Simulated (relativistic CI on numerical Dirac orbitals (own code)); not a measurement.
Sensitivity of the levels of Bk XLVIII to α and to the nuclear radius

Method of calculation: Dirac-Coulomb-Breit CI, separate exchange-only KLI orbitals for each configuration, derivatives by finite differences, unscaled Slater integrals, QED left out (own radial code, finite nucleus).

Configuration list (outside the closed core [Ar] 3d10 4p6 4d10): 4s²4f⁴, 4s²4f³5s, 4s²4f³5p, 4s²4f²5s², 4s4f⁵, 4f⁴5s². Levels of other configurations are missing.

With x = (α/α₀)² − 1 an excitation energy changes as ω = ω₀ + qx; K = 2q/ω₀ is the relative enhancement. Terms are leading LS components, so labels can repeat. The field-shift factor is F = δν/δ⟨r²⟩ for the transition from the lowest level.

Lowest level 4s²4f⁴ ⁵I4.

| Level | ω₀ (cm⁻¹) | q (cm⁻¹) | K | F (GHz/fm²) |
| --- | --- | --- | --- | --- |
| 4s²4f⁴ ³F2 | 53581 | -6603 | -0.246 | 0.707 |
| 4s²4f⁴ ⁵I5 | 122412 | 142300 | 2.33 | 19.2 |
| 4s²4f⁴ ⁵I4 | 154907 | 131600 | 1.7 | 18.9 |
| 4s²4f⁴ ³P0 | 161187 | 2865 | 0.0355 | 4.87 |
| 4s²4f⁴ ³K6 | 164934 | 149100 | 1.81 | 21.3 |
| 4s²4f⁴ ⁵F1 | 165712 | 138900 | 1.68 | 19.9 |
| 4s²4f⁴ ³K7 | 174875 | 138600 | 1.59 | 20.5 |
| 4s²4f⁴ ³G3 | 179732 | 137100 | 1.53 | 20.2 |
| 4s²4f⁴ ³M8 | 180758 | 132200 | 1.46 | 20.1 |
| 4s²4f⁴ ⁵G2 | 184109 | 137200 | 1.49 | 20.4 |
| 4s²4f⁴ ⁵G3 | 190688 | 138900 | 1.46 | 20.7 |
| 4s²4f⁴ ³P2 | 200862 | 144800 | 1.44 | 21.7 |
| 4s²4f⁴ ³G5 | 219601 | 143700 | 1.31 | 22.2 |
| 4s²4f⁴ ³F4 | 249690 | 149500 | 1.2 | 23.6 |
| 4s²4f⁴ ⁵D1 | 274473 | 145900 | 1.06 | 23.8 |
| 4s²4f⁴ ⁵I6 | 275058 | 270500 | 1.97 | 37.8 |
| 4s²4f⁴ ⁵G4 | 286980 | 172300 | 1.2 | 27.2 |
| 4s²4f⁴ ⁵I7 | 297236 | 283400 | 1.91 | 40 |
| 4s²4f⁴ ³H6 | 297366 | 153700 | 1.03 | 25.6 |
| 4s²4f⁴ ³M8 | 309014 | 280300 | 1.81 | 40 |
| 4s²4f⁴ ⁵G5 | 309562 | 194100 | 1.25 | 30.3 |
| 4s²4f⁴ ⁵D2 | 314000 | 199100 | 1.27 | 30.9 |
| 4s²4f⁴ ⁵D3 | 315983 | 185600 | 1.17 | 29.5 |

At this charge energies of transitions that change n are usually good to better than 1 %, and those within a shell (Δn = 0) to a few per cent.
